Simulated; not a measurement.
System: C2H4F2O, charge 0, singlet. C2H4F2O (2,2-difluoroethanol, SMILES C(C(F)F)O).
B3LYP-D3(BJ)/def2-TZVP minimum from the program:
```xyz
9

O     -1.4549     0.7351     0.9606
C     -0.9006    -0.3610     0.2571
C      0.5690    -0.0695     0.0593
F      1.1795    -1.1908    -0.4353
F      0.7435     0.9259    -0.8560
H     -2.4132     0.6549     0.9665
H     -1.3544    -0.4993    -0.7301
H     -0.9853    -1.2960     0.8223
H      1.0746     0.2265     0.9807
```

Atomisation energy term by term, kcal/mol (programs: the program). Radicals and triplets start from unrestricted determinants; spin-orbit coupling is neglected. Cores are frozen in correlated methods. Rows without X2C or -DK are non-relativistic. CBS(X,Y): correlation extrapolated as X^-3, Hartree-Fock from the larger set. A bracket is a step between two methods taken in the basis named. 'core' is core correlation in cc-pwCVTZ, 'X2C' scalar relativity in cc-pVTZ-DK, both at CCSD(T). Where a partner has so few electrons that a lower coupled-cluster level is exact, that level stands in.

```json
[
 {"term": "Hartree-Fock", "basis": "cc-pVQZ", "kcal/mol": "582.82"},
 {"term": "CCSD correlation", "basis": "CBS(cc-pVTZ,cc-pVQZ)", "kcal/mol": "233.29"},
 {"term": "(T)", "basis": "CBS(cc-pVTZ,cc-pVQZ)", "kcal/mol": "16.31"},
 {"term": "CCSDT(Q) - CCSD(T)", "basis": "cc-pVDZ", "kcal/mol": "0.88"},
 {"term": "core correlation", "basis": "cc-pwCVTZ", "kcal/mol": "2.61"},
 {"term": "scalar relativity", "basis": "X2C, cc-pVTZ-DK", "kcal/mol": "-0.99"},
 {"term": "sum: De", "basis": "", "kcal/mol": "834.9"}
]
```
